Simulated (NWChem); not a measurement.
System: C2H10BN; SMILES of its parts CBC.N

The following NWChem deck was run.

```
start job
memory heap 200 mb stack 900 mb global 1100 mb
geometry units angstroms noautoz
  B     -0.114831     0.000203    -0.447283
  H      0.016964     0.000073    -1.675410
  C     -0.774947    -1.363199     0.116169
  H     -0.825444    -1.400249     1.221826
  H     -0.262952    -2.283989    -0.220092
  H     -1.815418    -1.448268    -0.239175
  C     -0.771562     1.365213     0.116228
  H     -0.821913     1.402363     1.221890
  H     -1.811842     1.452845    -0.239057
  H     -0.257321     2.284747    -0.220039
  N      1.456467    -0.001759     0.082813
  H      1.955028     0.824214    -0.250042
  H      1.952881    -0.829101    -0.249853
  H      1.494316    -0.001693     1.104321
end
basis spherical
  * library sto-3g
end
dft
  xc xtpss03 ctpss03
  iterations 150
  mulliken
end
task dft energy
```

All runs use the structure optimised with PBE0/def2-SVP. No frequency run checked for a minimum.

Q: Give the results of this calculation. (TPSS/STO-3G.) Quantities: basis functions; energy (Ha); highest occupied level (eV); orbital gap (eV); dipole (D).

A: The number of basis functions is 30, the energy (Ha) is -159.94 and the highest occupied level (eV) is -4.14. The orbital gap (eV) comes out as 10.92 and the dipole (D) comes out as 5.69.
